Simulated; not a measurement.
Harmonic frequencies (cm⁻¹) at PBE0-D4/def2-TZVP from the program: 103, 183, 344, 443, 515, 593, 666, 1045, 1248, 1257, 1458, 1800, 1826, 3031, 3085.

(1) Which molecule is it?
A. `F[CH2][InH2]`
B. `B/N=C(/F)S`
C. `OC(F)(Cl)Cl`
D. `O[SiH]1BO1`

Answers

(1) A.

Wall-clock times of runs on species here: PBE0-D4/def2-TZVP vibrational analysis (4 runs), 72 s to 2.5 min each. They ran on 2 threads of various Arm Neoverse and Intel Xeon processors. Shared hosts; development build.
